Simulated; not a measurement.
Consider the substitution at a C–C bond: `CCCCCCCCCC#N` + `BN[SiH3]` → `BN([SiH3])CC` + `CCCCCCCC#N`.

Isolated molecules relaxed with PBE0-D4/def2-TZVP; ΔE leaves out vibrations. CCSD(T)/CBS adds triple-zeta CCSD(T) − MP2 to the extrapolated MP2 energy (def2 sets, frozen cores). DFT in def2-TZVPP. B3LYP here is the variant with VWN-RPA as its local correlation; programs differ in this. Each species was taken in one conformer, which may not be the lowest.

Q: Is it downhill or uphill in electronic energy at CCSD(T)/CBS, and by how much? (An estimate is asked.)

A: Computed: Uphill: ΔE = +8.1 kJ/mol.

Q: What do these levels give: PBE-D4, PBE0-D4, B2PLYP, PBE, r2SCAN, B3LYP, MP2/def2-TZVPP, CCSD/def2-TZVPP, HF/def2-QZVPP, MP2/def2-QZVPP, SCS-MP2/def2-QZVPP, HF/CBS(def2)? (Best estimate.)

A: the program gave: PBE-D4 4.2, PBE0-D4 6.1, B2PLYP 0.1, PBE -3.1, r2SCAN 2.1, B3LYP -5.9, MP2/def2-TZVPP 10.9, CCSD/def2-TZVPP 7.1, HF/def2-QZVPP -7.9, MP2/def2-QZVPP 10.5, SCS-MP2/def2-QZVPP 6.4, HF/CBS(def2) -7.9 kJ/mol.

Largest T1 diagnostic among the species: 0.012.

The D4 term adds +10.3 kJ/mol with B3LYP and +7.0 kJ/mol with PBE0; it sums over pairs of atoms, weighted by their polarisabilities, and B3LYP, whose exchange is more repulsive, gets the larger term. In def2-TZVPP, CCSD(T) changes the Hartree–Fock value by +15.8 kJ/mol (the triples alone add +1.3 kJ/mol) and MP2 changes it by +18.2 kJ/mol.

Wall times of runs on species here (9 to 30 atoms): PBE-D4/def2-TZVPP single point (4 runs), 1.1 to 23 s each on 4 to 5 threads, plus one NVIDIA H100 GPU for 2 of the runs; CCSD(T)/def2-TZVPP single point (4 runs), 13 s to 24 min each on 4 to 5 threads, plus one NVIDIA H100 GPU for 2 of the runs. They ran on various AMD EPYC and Arm Neoverse processors. The hosts and some GPUs were shared, so the times are rough. The program was a development build.
